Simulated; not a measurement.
The numbers below are computed, except where a source is named.
Ionisation ladder of thulium, from Tm22+ to Tm43+. Each ion is in the ground configuration listed by NIST, and IE = E(next ion) - E(this ion). Code: a radial shooting solver on a logarithmic mesh with Libxc functionals. Model: scalar-relativistic Kohn-Sham, LDA (Slater exchange, VWN5 correlation), spin-polarised, spherical densities, finite nucleus; open shells are filled with parallel spins first (spin-orbit coupling, left out, can overturn this in heavy ions); Fermi nuclear charge, rms radius 5.2256 fm.

[
 {"species": "Tm22+", "configuration": "[Kr] 4d10 4f1", "E (hartree)": "-13366.4231", "IE, Delta-SCF (eV)": "610.75", "IE, NIST (eV)": "603", "kind": "theory", "error (eV)": "+7.8"},
 {"species": "Tm23+", "configuration": "[Kr] 4d10", "E (hartree)": "-13343.9783", "IE, Delta-SCF (eV)": "829.83", "IE, NIST (eV)": "825", "kind": "theory", "error (eV)": "+4.8"},
 {"species": "Tm24+", "configuration": "[Kr] 4d9", "E (hartree)": "-13313.4827", "IE, Delta-SCF (eV)": "873.07", "IE, NIST (eV)": "866", "kind": "theory", "error (eV)": "+7.1"},
 {"species": "Tm25+", "configuration": "[Kr] 4d8", "E (hartree)": "-13281.3978", "IE, Delta-SCF (eV)": "916.83", "IE, NIST (eV)": "911", "kind": "theory", "error (eV)": "+5.8"},
 {"species": "Tm26+", "configuration": "[Kr] 4d7", "E (hartree)": "-13247.7051", "IE, Delta-SCF (eV)": "961.04", "IE, NIST (eV)": "958", "kind": "theory", "error (eV)": "+3.0"},
 {"species": "Tm27+", "configuration": "[Kr] 4d6", "E (hartree)": "-13212.3874", "IE, Delta-SCF (eV)": "1005.7", "IE, NIST (eV)": "1004", "kind": "theory", "error (eV)": "+1.7"},
 {"species": "Tm28+", "configuration": "[Kr] 4d5", "E (hartree)": "-13175.4299", "IE, Delta-SCF (eV)": "1061.8", "IE, NIST (eV)": "1050", "kind": "theory", "error (eV)": "+11.8"},
 {"species": "Tm29+", "configuration": "[Kr] 4d4", "E (hartree)": "-13136.4084", "IE, Delta-SCF (eV)": "1108.4", "IE, NIST (eV)": "1110", "kind": "theory", "error (eV)": "-1.6"},
 {"species": "Tm30+", "configuration": "[Kr] 4d3", "E (hartree)": "-13095.6754", "IE, Delta-SCF (eV)": "1155.5", "IE, NIST (eV)": "1157", "kind": "theory", "error (eV)": "-1.5"},
 {"species": "Tm31+", "configuration": "[Kr] 4d2", "E (hartree)": "-13053.2132", "IE, Delta-SCF (eV)": "1203.0", "IE, NIST (eV)": "1207", "kind": "theory", "error (eV)": "-4.0"},
 {"species": "Tm32+", "configuration": "[Kr] 4d1", "E (hartree)": "-13009.0056", "IE, Delta-SCF (eV)": "1250.8", "IE, NIST (eV)": "1255", "kind": "theory", "error (eV)": "-4.2"},
 {"species": "Tm33+", "configuration": "[Kr]", "E (hartree)": "-12963.0382", "IE, Delta-SCF (eV)": "1463.3", "IE, NIST (eV)": "1442", "kind": "theory", "error (eV)": "+21.3"},
 {"species": "Tm34+", "configuration": "[Ar] 3d10 4s2 4p5", "E (hartree)": "-12909.2631", "IE, Delta-SCF (eV)": "1511.4", "IE, NIST (eV)": "1490", "kind": "theory", "error (eV)": "+21.4"},
 {"species": "Tm35+", "configuration": "[Ar] 3d10 4s2 4p4", "E (hartree)": "-12853.7210", "IE, Delta-SCF (eV)": "1559.1", "IE, NIST (eV)": "1542", "kind": "theory", "error (eV)": "+17.1"},
 {"species": "Tm36+", "configuration": "[Ar] 3d10 4s2 4p3", "E (hartree)": "-12796.4266", "IE, Delta-SCF (eV)": "1619.3", "IE, NIST (eV)": "1591", "kind": "theory", "error (eV)": "+28.3"},
 {"species": "Tm37+", "configuration": "[Ar] 3d10 4s2 4p2", "E (hartree)": "-12736.9198", "IE, Delta-SCF (eV)": "1668.7", "IE, NIST (eV)": "1706", "kind": "theory", "error (eV)": "-37.3"},
 {"species": "Tm38+", "configuration": "[Ar] 3d10 4s2 4p1", "E (hartree)": "-12675.5955", "IE, Delta-SCF (eV)": "1717.7", "IE, NIST (eV)": "1761", "kind": "theory", "error (eV)": "-43.3"},
 {"species": "Tm39+", "configuration": "[Ar] 3d10 4s2", "E (hartree)": "-12612.4708", "IE, Delta-SCF (eV)": "1899.7", "IE, NIST (eV)": "1889", "kind": "theory", "error (eV)": "+10.7"},
 {"species": "Tm40+", "configuration": "[Ar] 3d10 4s1", "E (hartree)": "-12542.6593", "IE, Delta-SCF (eV)": "1954.6", "IE, NIST (eV)": "1945", "kind": "semi-emp.", "error (eV)": "+9.4"},
 {"species": "Tm41+", "configuration": "[Ar] 3d10", "E (hartree)": "-12470.8303", "IE, Delta-SCF (eV)": "3317.3", "IE, NIST (eV)": "3298", "kind": "theory", "error (eV)": "+19.3"},
 {"species": "Tm42+", "configuration": "[Ar] 3d9", "E (hartree)": "-12348.9223", "IE, Delta-SCF (eV)": "3432.1", "IE, NIST (eV)": "3409", "kind": "theory", "error (eV)": "+23.1"},
 {"species": "Tm43+", "configuration": "[Ar] 3d8", "E (hartree)": "-12222.7934", "IE, Delta-SCF (eV)": "3548.1", "IE, NIST (eV)": "3528", "kind": "theory", "error (eV)": "+20.1"}
]

Reference values: NIST Atomic Spectra Database (exp. = measured, semi-emp. = semi-empirical, theory = theoretical value adopted there). Errors are taken from the NIST values before rounding. The ionisation energy per charge of the ion left behind rises most, in proportion, at Tm41+ ([Ar] 3d10), from 47.672 to 78.983 eV. Open shells are spherical and high-spin; term and fine-structure splittings are not resolved. Spin-orbit splitting is averaged out at the scalar-relativistic level.

Cost: 23 timed runs behind this took 0.12 to 0.18 s of wall time each (median 0.15 s), on one thread (processor not recorded).
